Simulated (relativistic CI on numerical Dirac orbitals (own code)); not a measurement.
## Electric-dipole transitions in Bk⁵³⁺

Method of calculation: Dirac-Coulomb-Breit CI, orbitals from a KLI potential per configuration, model QED (radiative potential, 1s self-energy scaled to tabulated hydrogen-like ionisation energies), unscaled Slater integrals (own radial code, finite nucleus).

CI space (outside the closed core [Ar] 3d10): 4s2 4p6 4d8, 4s2 4p6 4d7 4f, 4s2 4p5 4d9, 4s2 4p5 4d8 4f, 4s 4p6 4d9, 4s 4p6 4d8 4f, 4s2 4p6 4d7 5s, 4s2 4p6 4d6 4f 5s, 4s2 4p6 4d7 5p, 4s2 4p5 4d8 5s, 4s2 4p6 4d7 5f, 4p6 4d9 4f, 4s2 4p6 4d6 5s 5p, 4s 4p6 4d7 4f 5s, 4s2 4p5 4d8 5d, 4s2 4p6 4d7 6p, 4s 4p6 4d8 5p, 4s2 4p5 4d8 5g, 4s2 4p6 4d7 6f, 4p6 4d9 5p, 4s2 4p5 4d8 6s, 4p6 4d8 4f 5s, 4s2 4p6 4d7 7p, 4p6 4d10, 4p5 4d10 4f, 4p6 4d9 5s, 4p5 4d10 5s, 4p5 4d9 4f 5s. Double excitations out of closed p, d and f shells are left out; levels of such configurations are missing from the list, as are those of other unlisted configurations, and high levels can miss mixing partners. These lack a partner that the ground configuration has and come out too high: 4s2 4p5 4d8 5d, 4s2 4p5 4d8 5g, 4s2 4p5 4d8 6s.

| λ vac (nm) | Lower | Upper | A (s⁻¹) | log gf | S velocity/length |
| --- | --- | --- | --- | --- | --- |
| 1.8578 | 4s2 4p6 4d8 1G_4 [7] | 4s2 4p5 4d9 1F°_3 [375] | 1.30e+13 | 0.67 | 0.94 |
| 2.8335 | 4s2 4p6 4d8 3F_4 [1] | 4s2 4p6 4d7 4f 3D°_3 [147] | 4.87e+12 | 0.61 | 0.81 |
| 2.8504 | 4s2 4p6 4d8 3F_4 [1] | 4s2 4p6 4d7 4f 3D°_3 [144] | 3.09e+12 | 0.42 | 0.71 |
| 2.8604 | 4s2 4p6 4d8 1D_2 [2] | 4s2 4p6 4d7 4f 1D°_2 [150] | 8.99e+12 | 0.74 | 0.78 |
| 2.8624 | 4s2 4p6 4d8 3F_3 [4] | 4s2 4p6 4d7 4f 3F°_3 [205] | 3.13e+12 | 0.43 | 0.74 |
| 2.8681 | 4s2 4p6 4d8 1D_2 [2] | 4s2 4p6 4d7 4f 1P°_1 [148] | 8.07e+12 | 0.47 | 0.70 |
| 2.8692 | 4s2 4p6 4d8 1D_2 [2] | 4s2 4p6 4d7 4f 3D°_3 [147] | 4.64e+12 | 0.60 | 0.79 |
| 2.8703 | 4s2 4p6 4d8 3P_2 [5] | 4s2 4p6 4d7 4f 3D°_2 [211] | 3.48e+12 | 0.33 | 0.76 |
| 2.8726 | 4s2 4p6 4d8 1S_0 [3] | 4s2 4p6 4d7 4f 1P°_1 [153] | 8.63e+12 | 0.51 | 0.75 |
| 2.8736 | 4s2 4p6 4d8 3F_4 [1] | 4s2 4p6 4d7 4f 3F°_4 [140] | 7.91e+12 | 0.95 | 0.73 |
| 2.8785 | 4s2 4p6 4d8 3F_4 [1] | 4s2 4p6 4d7 4f 3G°_5 [138] | 5.51e+12 | 0.88 | 0.80 |
| 2.8805 | 4s2 4p6 4d8 3P_1 [6] | 4s2 4p6 4d7 4f 3D°_1 [212] | 6.04e+12 | 0.35 | 0.77 |
| 2.8846 | 4s2 4p6 4d8 3F_4 [1] | 4s2 4p6 4d7 4f 3G°_5 [136] | 1.05e+12 | 0.16 | 0.80 |
| 2.8865 | 4s2 4p6 4d8 1D_2 [2] | 4s2 4p6 4d7 4f 3D°_3 [144] | 2.30e+12 | 0.30 | 0.73 |
| 2.8922 | 4s2 4p6 4d8 1G_4 [7] | 4s2 4p6 4d7 4f 1H°_5 [210] | 8.19e+12 | 1.05 | 0.82 |
| 2.8925 | 4s2 4p6 4d8 3F_3 [4] | 4s2 4p6 4d7 4f 3D°_2 [201] | 4.12e+12 | 0.41 | 0.71 |
| 2.8961 | 4s2 4p6 4d8 3F_4 [1] | 4s2 4p6 4d7 4f 3G°_5 [132] | 1.64e+12 | 0.36 | 0.79 |
| 2.9078 | 4s2 4p6 4d8 3F_3 [4] | 4s2 4p6 4d7 4f 3G°_4 [199] | 6.79e+12 | 0.89 | 0.78 |
| 2.9142 | 4s2 4p6 4d8 3P_2 [5] | 4s2 4p6 4d7 4f 1F°_3 [203] | 3.86e+12 | 0.54 | 0.75 |
| 2.9157 | 4s2 4p6 4d8 1G_4 [7] | 4s2 4p6 4d7 4f 1G°_4 [207] | 6.28e+12 | 0.86 | 0.67 |
| 2.9179 | 4s2 4p6 4d8 3F_2 [8] | 4s2 4p6 4d7 4f 3G°_3 [222] | 7.78e+12 | 0.84 | 0.78 |
| 2.9343 | 4s2 4p6 4d8 1G_4 [7] | 4s2 4p6 4d7 4f 1F°_3 [203] | 2.69e+12 | 0.38 | 0.71 |
| 3.0700 | 4s2 4p6 4d8 3F_2 [8] | 4s2 4p6 4d7 4f 3F°_2 [218] | 3.90e+12 | 0.44 | 0.70 |
| 3.3089 | 4s2 4p6 4d7 4f 3I°_7 [30] | 4s2 4p5 4d8 4f 3H_6 [306] | 2.89e+12 | 0.79 | 0.86 |
| 3.3103 | 4s2 4p6 4d7 4f 3H°_6 [15] | 4s2 4p5 4d8 4f 3G_5 [278] | 2.07e+12 | 0.57 | 0.85 |
| 3.3146 | 4s2 4p6 4d7 4f 5I°_8 [27] | 4s2 4p5 4d8 4f 5H_7 [303] | 3.51e+12 | 0.94 | 0.87 |
| 3.3250 | 4s2 4p6 4d7 4f 3I°_7 [16] | 4s2 4p5 4d8 4f 3H_6 [277] | 2.10e+12 | 0.66 | 0.86 |
| 3.3292 | 4s2 4p6 4d7 4f 5G°_5 [11] | 4s2 4p5 4d8 4f 3G_4 [265] | 2.07e+12 | 0.49 | 0.85 |
| 3.5075 | 4s2 4p6 4d7 4f 3H°_6 [15] | 4s2 4p5 4d8 4f 3H_6 [248] | 1.58e+12 | 0.58 | 0.92 |
| 3.5249 | 4s2 4p6 4d7 4f 3I°_7 [16] | 4s2 4p5 4d8 4f 3I_7 [247] | 1.72e+12 | 0.68 | 0.92 |

Terms are leading LS components. Brackets give the number of a level in order of energy, since labels repeat. The list gives strong lines, with weight on those to low levels, among the lowest 400 of 5120 levels, so that lines to higher ones, which can be the strongest, are missing. Levels whose partners in the same complex of configurations lie outside the list can be far off, and so can their lines. Rates are taken at the computed energies, electric ones in the length gauge. A velocity-to-length ratio far from 1 marks an uncertain rate.

At this charge energies of transitions that change n are usually good to better than 1 %, and those within a shell (Δn = 0) to a few per cent.

LS names give the leading component of a level, which can be under half, so a name can repeat, a term be missing and a line seem to break the LS rules.

Run time: the run behind this took 9.1 s (wall time) on one thread of Intel Xeon Platinum 8375C (Ice Lake). The host was shared, so the time is rough.
